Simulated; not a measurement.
Coupled-cluster diagnostics for the cluster PtS₂⁻.

Geometry of the doublet (PBE0-D4/def2-TZVPD):

```xyz
3

Pt    0.008   -0.272   -0.167
S    -0.388   -0.927    1.798
S     0.381    1.199   -1.631
```

In the def2 sets Pt takes a core potential; there is no spin–orbit coupling. Correlated methods freeze 10 core orbitals; core or outer-core shells of Pt are correlated, in sets that lack core-valence functions. The structure comes from a short search, and lower isomers may exist.

Geometry of the charge -1 quartet (PBE0-D4/def2-TZVPD):

```xyz
3

Pt    0.335    0.121    0.142
S     0.814   -0.782   -1.770
S    -1.149    0.661    1.628
```

Task: Estimate the CCSD(T) correlation energy, the shares of MP2 and (T), T1 and the reference's ⟨S²⟩ for: charge -1, doublet, own geometry in def2-TZVPPD; charge -1, quartet, own geometry in def2-TZVPPD; charge 0, singlet, vertical in def2-TZVPPD; and the rough time on 4 threads of Arm Neoverse V1 on a shared host.

Result: 
```tsv
state	basis	correlation (eV)	MP2 share (%)	(T) share (%)	T1	⟨S²⟩ (pure)	wall time	remarks
charge -1, doublet, own geometry	def2-TZVPPD	-27.380	95.5	5.9	0.083	1.68 (0.75)	3.2 min	large T1, spin-contaminated
charge -1, quartet, own geometry	def2-TZVPPD	-26.558	96.1	5.2	0.050	3.80 (3.75)	29 s	large T1
charge 0, singlet, vertical	def2-TZVPPD	-28.987	100.2	7.4	0.049	0.00 (0.00)	2.1 min	flagged by the program, restricted SCF unstable
```
Customary marks for T1 are 0.02 (closed shells), 0.045 (open shells) and about 0.05 (3d metals). T1 exceeds 0.02 in 3 of 3 rows and 0.045 in 3; the higher it lies, the less the single-reference result can be trusted.
